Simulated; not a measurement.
All-electron atom: Rf3+ in [Rn] 5f14 7s1.

Method: Dirac Kohn-Sham, LDA (Slater exchange, Perdew-Wang correlation), spin-unpolarised, spherical densities, point nucleus; computed with a radial shooting solver on a logarithmic mesh with Libxc functionals.

Energy parts (hartree):
| part | energy |
|---|---|
| total | -38758.4379 |
| kinetic | 51990.3151 |
| electron-nucleus | -104210.1243 |
| Hartree | 14048.3591 |
| exchange-correlation | -586.9879 |

Orbitals (lengths in bohr, moments of r in powers of bohr; r(90%) holds 90 % of the orbital's charge):
| orbital | occ. | eigenvalue (hartree) | r(90%) | <r^4> | <1/r> | small-component weight |
|---|---|---|---|---|---|---|
| 1s1/2 | 2 | -5795.358 | 0.0211 | 9.774e-08 | 158.2 | 1.72e-01 |
| 2s1/2 | 2 | -1137.831 | 0.0739 | 0.00001237 | 41.20 | 4.16e-02 |
| 2p1/2 | 2 | -1100.571 | 0.0632 | 6.787e-06 | 40.96 | 4.17e-02 |
| 2p3/2 | 4 | -835.8719 | 0.0792 | 0.00001647 | 26.30 | 3.31e-02 |
| 3s1/2 | 2 | -298.7019 | 0.180 | 0.0004418 | 14.66 | 1.45e-02 |
| 3p1/2 | 2 | -281.9505 | 0.172 | 0.0003663 | 14.51 | 1.45e-02 |
| 3p3/2 | 4 | -219.0214 | 0.202 | 0.0006955 | 10.60 | 1.19e-02 |
| 3d3/2 | 4 | -194.1764 | 0.179 | 0.0004258 | 10.51 | 1.18e-02 |
| 3d5/2 | 6 | -182.5164 | 0.187 | 0.0005054 | 9.846 | 1.12e-02 |
| 4s1/2 | 2 | -82.10998 | 0.374 | 0.008492 | 6.265 | 5.51e-03 |
| 4p1/2 | 2 | -74.34446 | 0.374 | 0.008397 | 6.136 | 5.40e-03 |
| 4p3/2 | 4 | -56.95298 | 0.430 | 0.01474 | 4.798 | 4.41e-03 |
| 4d3/2 | 4 | -45.16413 | 0.429 | 0.01442 | 4.630 | 4.19e-03 |
| 4d5/2 | 6 | -42.16492 | 0.445 | 0.01664 | 4.394 | 3.98e-03 |
| 4f5/2 | 6 | -26.61850 | 0.433 | 0.01472 | 4.167 | 3.63e-03 |
| 4f7/2 | 8 | -25.76607 | 0.440 | 0.01574 | 4.079 | 3.54e-03 |
| 5s1/2 | 2 | -20.26669 | 0.739 | 0.1324 | 2.866 | 1.98e-03 |
| 5p1/2 | 2 | -16.99573 | 0.765 | 0.1507 | 2.745 | 1.87e-03 |
| 5p3/2 | 4 | -12.30598 | 0.884 | 0.2692 | 2.225 | 1.48e-03 |
| 5d3/2 | 4 | -7.64347 | 0.976 | 0.3957 | 2.008 | 1.25e-03 |
| 5d5/2 | 6 | -6.96161 | 1.02 | 0.4667 | 1.910 | 1.16e-03 |
| 5f5/2 | 6 | -1.74046 | 1.45 | 2.006 | 1.432 | 6.96e-04 |
| 5f7/2 | 8 | -1.62983 | 1.49 | 2.304 | 1.389 | 6.61e-04 |
| 6s1/2 | 2 | -3.88991 | 1.61 | 2.992 | 1.199 | 4.98e-04 |
| 6p1/2 | 2 | -2.87294 | 1.80 | 4.534 | 1.076 | 4.08e-04 |
| 6p3/2 | 4 | -2.09746 | 2.17 | 9.582 | 0.8582 | 2.79e-04 |
| 7s1/2 | 1 | -1.04438 | 3.79 | 90.01 | 0.4746 | 9.31e-05 |

The highest occupied level is 7s1/2 at -28.419 eV. Summed over all electrons, <r^2> = 51.20 bohr^2, which gives a Langevin (diamagnetic) susceptibility term of -40.5 x 10^-6 cm^3/mol. For comparison, the ionisation energy in NIST's Atomic Spectra Database is 31.87 eV (theoretical). In exact Kohn-Sham theory the highest level is minus the ionisation energy, but local and semilocal functionals leave it too shallow, through self-interaction and a potential that decays too fast; potentials with the right tail come closer.

Beside tabulated values, note that spin-unpolarised runs miss the spin-polarisation part of the exchange energy of open shells.

Time and hardware: the calculation behind this took 0.3 s of wall time on one thread (processor not recorded).
